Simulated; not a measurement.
Values are calculated unless marked as measured or tabulated.
Q: Coulomb parameter of the 5d shell of neutral iridium in the model configuration [Xe] 4f14 5d8 6s1, as a second difference U = [E(n + 0.25) + E(n - 0.25) - 2 E(n)] / (0.25)^2 with all orbitals relaxed. "Bare": the charge of the atom changes with n. "Screened": the 6s shell takes up the change at fixed total charge, which measures U(5d,5d) + U(6s,6s) - 2 U(5d,6s). Level of theory: Dirac Kohn-Sham, LDA (Slater exchange, Perdew-Wang correlation), spin-unpolarised, spherical densities, point nucleus; open shells are shared between the two j in proportion to 2j + 1 (a radial shooting solver on a logarithmic mesh with Libxc functionals). Estimate both.

A: U(bare) = 8.909 eV, U(screened by 6s) = 0.874 eV. The step up makes a negative ion, whose loosely bound charge lowers the bare value.

Time and hardware: 5 timed runs behind this needed 0.18 to 0.2 s of wall time each (median 0.19 s), on one thread of Intel Xeon Platinum 8375C. The hosts were shared, so the times are rough.
